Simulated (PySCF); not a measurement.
C₃H₅BF₂, SMILES C=C(C)B(F)F. Heavy atoms are numbered as in [CH2:1]=[C:2]([CH3:3])[B:4]([F:5])[F:6]. Hydrogens are named by the atom that carries them.

The structure is a stationary point at B3LYP-D3(BJ)/def2-SVP. Other conformers were not sampled.

All values below come from PySCF with CAM-B3LYP/def2-TZVP.

Atomic charges (e), one atom of each kind:

```
atom      Mulliken    IAO  Löwdin  meta-Löwdin
--------  --------  -----  ------  -----------
C1 (CH2)     -0.25  -0.25   -0.11        -0.20
C2           -0.05  -0.16   -0.16        -0.11
C3 (CH3)     -0.35  -0.40   -0.25        -0.33
B4            0.48   0.73       …         0.63
F5           -0.24  -0.32       …        -0.30
H on C1       0.13   0.15       …         0.12
H on C3       0.13   0.15    0.14         0.12
```

Task: Complete the blanks. (An estimate is asked for; the answer gives what the named calculation found.)

Result: 
- B4, Löwdin: -0.82
- F5, Löwdin: 0.34
- H on C1, Löwdin: 0.13

Task: Give the Mayer and Wiberg (Löwdin basis) orders of the bonds. (An estimate is asked for; the answer gives what the named calculation found.)

Result: 
| bond | Mayer | Wiberg |
|---|---|---|
| C1–C2 | 1.80 | 1.97 |
| C2–C3 | 0.91 | 1.21 |
| C2–B4 | 1.06 | 1.13 |
| B4–F5 | 1.20 | 2.08 |
| B4–F6 | 1.20 | 2.07 |
